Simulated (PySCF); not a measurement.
An unknown is described by computed data only.

Elements present: C, H and O. Monoisotopic mass: 144.0575 u.

| Quantity | Value |
| --- | --- |
| 13C NMR | chemical shifts (computed TMS as zero) by class: 156.4 (1 C), 144.8 (1 C), 118.8 (1 C), 115.6 (1 C), 80.5 (1 C), 77.9 (1 C), 75.1 (1 C), 72.5 (1 C), 22.1 (1 C), 5.5 (1 C) ppm [GIAO PBE0/pcSseg-1] |
| 1H NMR | chemical shifts (computed TMS as zero) by class: 7.35 (1 H), 6.71 (1 H), 6.68 (1 H), 3.82 (2 H), 2.11 (3 H) ppm [GIAO PBE0/pcSseg-1] |
| Dipole | 0.81 D [PBE0/pcSseg-1] |
| Rotational structure | rotational constants A, B, C: 3.172, 0.382, 0.362 GHz [GFN2-xTB] |
| NMR, other nuclei | isotropic shieldings of nuclei other than C and H, by class: 26 (1 O) ppm [GIAO PBE0/pcSseg-1] |

Gas-phase values; electronic properties from PySCF, density fitting. Levels stand in brackets. Isolated species at its GFN2-xTB geometry (one conformer only). Each NMR value is the plain mean over a class of atoms that symmetry, rotation or inversion makes alike.

**Question.** Which formula fits the mass and the elements?

**Answer.** C10H8O (calculated 144.0575). No other formula that holds each of these elements comes within 0.0003 u with a fitting electron parity and a possible valence count.

**Question.** Give a SMILES that accounts for the data.

**Answer.** Numbering: `[CH3:1][C:2]#[C:3][C:4]#[C:5][CH2:6][c:7]1[cH:8][cH:9][cH:10][o:11]1`. Its formula, C10H8O, gives 7 degrees of unsaturation: 1 ring and 6 π bonds in the structure found (Kekulé form). 10 carbons fall into 10 classes; from least to most shielded: substituted aromatic carbon [C7] (156.4 ppm), aromatic CH next to a ring oxygen [C10] (144.8 ppm), aromatic CH carbon [C9] (118.8 ppm), aromatic CH carbon [C8] (115.6 ppm), alkyne carbon [C2] (80.5 ppm), alkyne carbon [C5] (77.9 ppm), alkyne carbon [C4] (75.1 ppm), alkyne carbon [C3] (72.5 ppm), benzylic-type carbon [C6] (22.1 ppm), propargylic carbon [C1] (5.5 ppm). Hydrogen classes from least to most shielded: 1 H on an aromatic CH next to a ring oxygen, C10 (7.35 ppm), 1 H on an aromatic CH carbon, C9 (6.71 ppm), 1 H on an aromatic CH carbon, C8 (6.68 ppm), 2 H on a benzylic-type carbon, C6 (3.82 ppm), 3 H on a propargylic carbon, C1 (2.11 ppm). The other shieldings belong to: 26 ppm, furan-type oxygen [O11]. The optimised geometry has point group C1 and is an asymmetric top. Structure: `c1coc(c1)CC#CC#CC`. Computed isomers that give other values at the same levels: `c1ccc(-c2ccoc2)cc1` (13C chemical shifts (computed TMS as zero) by class: 148.7 (1 C), 143.7 (1 C), 138.1 (1 C), 134.9 (1 C), 134.5 (2 C), 132.3 (1 C), 131.1 (2 C), 116.0 (1 C) ppm); `c1ccc(-c2ccco2)cc1` (13C chemical shifts (computed TMS as zero) by class: 160.3 (1 C), 146.5 (1 C), 135.8 (1 C), 134.2 (2 C), 132.3 (1 C), 128.0 (2 C), 119.0 (1 C), 112.5 (1 C) ppm); `C#CC1=C/C(=C/C(C)=O)C1=C` (13C chemical shifts (computed TMS as zero) by class: 200.3 (1 C), 164.5 (1 C), 157.2 (1 C), 156.0 (1 C), 150.9 (1 C), 117.6 (1 C), 115.0 (1 C), 109.1 (1 C), 79.4 (1 C), 35.5 (1 C) ppm). The assignments are read from this structure; whether some other isomer fits the data as well wasn't checked.

Conformer computed: `[CH3:1][C:2]#[C:3][C:4]#[C:5][CH2:6][c:7]1[cH:8][cH:9][cH:10][o:11]1`: C5–C6–C7–C8 62°.

Run times: 4 timed runs behind this (PBE0/pcSseg-1 NMR shielding; inputs of 19 atoms) took 45 s to 1.8 min of wall time each, on one thread of Arm Neoverse V1 or Intel Xeon Platinum 8488C (where recorded). Some hosts were shared with other jobs, which can slow a run.
